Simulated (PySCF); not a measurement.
**XPS shifts beside NMR shieldings**

Cu(acnac)(SMe2), C7H14CuNOS (singlet state).
Cartesian coordinates in Å at the PBE0-D3(BJ)/def2-SVP level; atoms count from 1:
```xyz
25
C7H14CuNOS angstrom
Cu    -1.4553   -0.4672    0.0646
O      0.6168   -0.4847    0.0080
C      1.2553    0.6071   -0.0036
C      2.7609    0.4846   -0.0445
C      0.6980    1.8982    0.0212
C     -0.6717    2.2548    0.0609
C     -0.9950    3.7304    0.0596
N     -1.6811    1.4093    0.0880
H      3.2775    1.4527   -0.0815
H      3.1019   -0.0702    0.8441
H      3.0508   -0.1140   -0.9223
H      1.4045    2.7287    0.0053
H     -0.0959    4.3558    0.1279
H     -1.6562    3.9777    0.9053
H     -1.5308    3.9981   -0.8657
H     -2.5765    1.8896    0.1116
S     -1.7448   -2.6887    0.0223
C     -0.5694   -3.1209    1.3314
C     -0.7027   -3.0266   -1.4206
H      0.3322   -2.5024    1.2175
H     -0.3351   -4.1942    1.2840
H     -1.0566   -2.8983    2.2904
H      0.2107   -2.4192   -1.3500
H     -0.4710   -4.1005   -1.4724
H     -1.2765   -2.7363   -2.3108
```

Binding energies: delta-SCF UKS SCAN, pcX-2 on the ionised atom (unc-x2c-TZVPall on a metal), pcseg-1 elsewhere, spin-free X2C in PySCF 2.14.0. Shieldings: GIAO B3LYP/pcSseg-1 (pcSseg-2 on Cu), non-relativistic, same geometry.

```
atom  isotropic shielding (ppm)
  C3                      -12.1
  C4                      149.1
  C5                       80.3
  C6                        4.4
  C7                      150.3
 C18                      153.5
```

What are the C 1s binding energies of these atoms?

```json
{"atom": "C5", "environment": "carbon bonded to 2 C and H", "C 1s (eV)": "288.72", "isotropic shielding (ppm)": "80.3"}
{"atom": "C4", "environment": "carbon bonded to C and 3 H", "C 1s (eV)": "290.03", "isotropic shielding (ppm)": "149.1"}
{"atom": "C7", "environment": "carbon bonded to C and 3 H", "C 1s (eV)": "290.45", "isotropic shielding (ppm)": "150.3"}
{"atom": "C6", "environment": "carbon bonded to 2 C and N", "C 1s (eV)": "290.85", "isotropic shielding (ppm)": "4.4"}
{"atom": "C18", "environment": "carbon bonded to S and 3 H", "C 1s (eV)": "290.98", "isotropic shielding (ppm)": "153.5"}
{"atom": "C3", "environment": "carbon bonded to 2 C and O", "C 1s (eV)": "291.13", "isotropic shielding (ppm)": "-12.1"}
```

Among the listed atoms, is the one with the highest binding energy also the least shielded?

Yes: C3 has both (291.13 eV, -12.1 ppm).

Over these 6 sites the two quantities correlate at r = -0.23. By binding energy: C5 < C4 < C7 < C6 < C18 < C3. By shielding: C3 < C6 < C5 < C4 < C7 < C18.

Of atoms equivalent by bonding only the ionised one is listed; its partners' own values can differ in this conformer. Spin contamination (⟨S²⟩ against 0.75 for a pure doublet) is marked for C 1s of C3 (0.97), which makes this value less certain. Isolated species at its PBE0-D3(BJ)/def2-SVP geometry, gas phase. Metal 2p energies of this one-determinant scheme are less reliable than its 1s energies.

Run times: of two timed runs behind this (inputs of 25 atoms), the shorter took 38 s of wall time and the longer 1.9 min, on 2 threads of AMD EPYC 9R45. Of these: B3LYP/pcSseg-1 Cu:pcSseg-2 NMR shielding, 38 s. The hosts were shared, so the times are rough.
